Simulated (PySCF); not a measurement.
H$_{4}$HfO$_{4}$, singlet, geometry from GFN2-xTB (such geometries of metal compounds can be far from the true shape) (core potentials on Hf).

Here is a job for PySCF.
```python
from pyscf import gto, scf, dft

mol = gto.M(
    atom='''
Hf   -0.000000   -0.000000   -0.000000
O     1.790811   -0.221606   -0.501143
H     2.000409    0.325439   -1.267523
O     0.097378    0.186784    1.860883
H     1.016295    0.222529    2.152159
O    -0.593789    1.368909   -1.131707
H    -1.454297    1.150116   -1.508779
O    -1.294400   -1.334086   -0.228034
H    -1.562407   -1.698084    0.624143
''',
    basis='def2-svp',
    ecp={'Hf': 'def2-svp'},
    charge=0,
    spin=0,
    verbose=4,
)

mf = dft.RKS(mol)
mf.xc = 'b3lyp'
mf = mf.density_fit(auxbasis='def2-universal-jkfit')
mf.kernel()
```

Task: What is the computed HOMO-LUMO gap (PySCF with DF-B3LYP/def2-SVP)?

Result: 7.58 eV

Task: Predict the total energy from DF-B3LYP/def2-SVP.

Result: -351.3110 Eh

Task: Give the Mulliken (on the basis functions themselves) charges in atom order at the level DF-B3LYP/def2-SVP.

Result: Hf1 0.78, O2 -0.40, H3 0.21, O4 -0.40, H5 0.21, O6 -0.40, H7 0.21, O8 -0.40, H9 0.21

Task: Give the dipole moment at the level DF-B3LYP/def2-SVP.

Result: 0.00 D
